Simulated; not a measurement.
The numbers below are computed, except where a source is named.
All-electron atom: Dy3+ in [Xe] 4f7 6p2 (not the ground configuration).

Level of theory: scalar-relativistic Kohn-Sham, Wu-Cohen GGA, spin-polarised, spherical densities, finite nucleus; open shells are filled with parallel spins first (spin-orbit coupling, left out, can overturn this in heavy ions); Fermi nuclear charge, rms radius 5.2218 fm (a radial shooting solver on a logarithmic mesh with Libxc functionals).

Energy parts (hartree):
part                       energy
total                 -12152.0773
kinetic                13108.5710
electron-nucleus      -29608.0504
Hartree                 4607.4353
exchange-correlation    -260.0331

Orbitals (lengths in bohr, moments of r in powers of bohr; <r^-3> diverges for s and p1/2; r(90%) holds 90 % of the orbital's charge):
[
 {"orbital": "1s up", "occ.": "1", "eigenvalue (hartree)": "-1973.531", "<r>": "0.02112", "r(90%)": "0.0382", "<r^-3>": "-"},
 {"orbital": "1s down", "occ.": "1", "eigenvalue (hartree)": "-1973.530", "<r>": "0.02112", "r(90%)": "0.0382", "<r^-3>": "-"},
 {"orbital": "2s up", "occ.": "1", "eigenvalue (hartree)": "-330.4780", "<r>": "0.08980", "r(90%)": "0.139", "<r^-3>": "-"},
 {"orbital": "2s down", "occ.": "1", "eigenvalue (hartree)": "-330.4741", "<r>": "0.08979", "r(90%)": "0.139", "<r^-3>": "-"},
 {"orbital": "2p up", "occ.": "3", "eigenvalue (hartree)": "-293.5397", "<r>": "0.07946", "r(90%)": "0.129", "<r^-3>": "12800"},
 {"orbital": "2p down", "occ.": "3", "eigenvalue (hartree)": "-293.5364", "<r>": "0.07946", "r(90%)": "0.129", "<r^-3>": "12800"},
 {"orbital": "3s up", "occ.": "1", "eigenvalue (hartree)": "-75.40452", "<r>": "0.2347", "r(90%)": "0.344", "<r^-3>": "-"},
 {"orbital": "3s down", "occ.": "1", "eigenvalue (hartree)": "-75.28288", "<r>": "0.2345", "r(90%)": "0.344", "<r^-3>": "-"},
 {"orbital": "3p up", "occ.": "3", "eigenvalue (hartree)": "-64.06118", "<r>": "0.2336", "r(90%)": "0.349", "<r^-3>": "2719"},
 {"orbital": "3p down", "occ.": "3", "eigenvalue (hartree)": "-63.94019", "<r>": "0.2333", "r(90%)": "0.349", "<r^-3>": "2726"},
 {"orbital": "3d up", "occ.": "5", "eigenvalue (hartree)": "-49.43266", "<r>": "0.2123", "r(90%)": "0.331", "<r^-3>": "363.8"},
 {"orbital": "3d down", "occ.": "5", "eigenvalue (hartree)": "-49.33921", "<r>": "0.2120", "r(90%)": "0.330", "<r^-3>": "364.8"},
 {"orbital": "4s up", "occ.": "1", "eigenvalue (hartree)": "-16.77705", "<r>": "0.5276", "r(90%)": "0.757", "<r^-3>": "-"},
 {"orbital": "4s down", "occ.": "1", "eigenvalue (hartree)": "-16.51517", "<r>": "0.5279", "r(90%)": "0.758", "<r^-3>": "-"},
 {"orbital": "4p up", "occ.": "3", "eigenvalue (hartree)": "-13.01883", "<r>": "0.5578", "r(90%)": "0.810", "<r^-3>": "620.6"},
 {"orbital": "4p down", "occ.": "3", "eigenvalue (hartree)": "-12.76127", "<r>": "0.5583", "r(90%)": "0.811", "<r^-3>": "618.7"},
 {"orbital": "4d up", "occ.": "5", "eigenvalue (hartree)": "-7.89267", "<r>": "0.6007", "r(90%)": "0.899", "<r^-3>": "70.48"},
 {"orbital": "4d down", "occ.": "5", "eigenvalue (hartree)": "-7.64148", "<r>": "0.6023", "r(90%)": "0.903", "<r^-3>": "70.05"},
 {"orbital": "4f up", "occ.": "7", "eigenvalue (hartree)": "-2.26133", "<r>": "0.7236", "r(90%)": "1.19", "<r^-3>": "10.99"},
 {"orbital": "4f down", "occ.": "0", "eigenvalue (hartree)": "-2.02874", "<r>": "0.7422", "r(90%)": "1.23", "<r^-3>": "10.68"},
 {"orbital": "5s up", "occ.": "1", "eigenvalue (hartree)": "-3.54601", "<r>": "1.216", "r(90%)": "1.73", "<r^-3>": "-"},
 {"orbital": "5s down", "occ.": "1", "eigenvalue (hartree)": "-3.42760", "<r>": "1.231", "r(90%)": "1.76", "<r^-3>": "-"},
 {"orbital": "5p up", "occ.": "3", "eigenvalue (hartree)": "-2.54815", "<r>": "1.379", "r(90%)": "1.99", "<r^-3>": "102.7"},
 {"orbital": "5p down", "occ.": "3", "eigenvalue (hartree)": "-2.45549", "<r>": "1.398", "r(90%)": "2.01", "<r^-3>": "97.81"},
 {"orbital": "6p up", "occ.": "2", "eigenvalue (hartree)": "-0.85390", "<r>": "3.203", "r(90%)": "4.49", "<r^-3>": "18.95"}
]

The highest occupied level is 6p up at -23.236 eV. The configuration is held as typed, so some empty levels lie below it. The density falls to 0.001 e/bohr^3 at r = 4.58 bohr. Summed over all electrons, <r^2> = 51.68 bohr^2, which gives a Langevin (diamagnetic) susceptibility term of -40.9 x 10^-6 cm^3/mol. Spin moment in Bohr magnetons: 9. The electron density at the nucleus is 7.772e+05 e/bohr^3 (large components only). The spin density at the nucleus is -0.36 e/bohr^3 (1s -0.22, 2s -1.52, 3s -20.79, 4s 4.61, 5s 17.56).

Run time: the calculation behind this took 0.24 s of wall time on one thread of Arm Neoverse V2. The host was shared with other jobs, which can slow a run.
